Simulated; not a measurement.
All-electron atom: F IV in [He] 2s2 2p2.

Method: scalar-relativistic Kohn-Sham, PBE, spin-polarised, spherical densities, point nucleus; open shells are filled with parallel spins first; computed with a radial shooting solver on a logarithmic mesh with Libxc functionals.

Energy parts (eV):
| part | energy |
|---|---|
| total | -2598.694 |
| kinetic | 2599.382 |
| electron-nucleus | -5818.182 |
| Hartree | 851.358 |
| exchange-correlation | -231.252 |

Orbitals (lengths in bohr, moments of r in powers of bohr; r(max) is where P^2 peaks):
| orbital | occ. | eigenvalue (eV) | <r^4> | <r^2> | r(max) |
|---|---|---|---|---|---|
| 1s up | 1 | -741.8608 | 0.004589 | 0.04194 | 0.1144 |
| 1s down | 1 | -739.5763 | 0.004524 | 0.04168 | 0.1142 |
| 2s up | 1 | -93.3922 | 1.422 | 0.8957 | 0.7140 |
| 2s down | 1 | -87.7530 | 1.563 | 0.9339 | 0.7220 |
| 2p up | 2 | -75.0934 | 1.417 | 0.8287 | 0.6196 |
| 2p down | 0 | -69.1945 | 1.639 | 0.8839 | 0.6313 |

The highest occupied level is 2p up at -75.093 eV. For comparison, the ionisation energy in NIST's Atomic Spectra Database is 87.18 eV (semi-empirical). In exact Kohn-Sham theory the highest level is minus the ionisation energy, but local and semilocal functionals leave it too shallow, through self-interaction and a potential that decays too fast; potentials with the right tail come closer. The density falls to 0.001 e/bohr^3 at r = 2.25 bohr. Spin moment in Bohr magnetons: 2. Summed over all electrons, <r^2> = 3.571 bohr^2, which gives a Langevin (diamagnetic) susceptibility term of -2.83 x 10^-6 cm^3/mol.

Time and hardware: the calculation behind this took 0.09 s on one thread (processor not recorded).
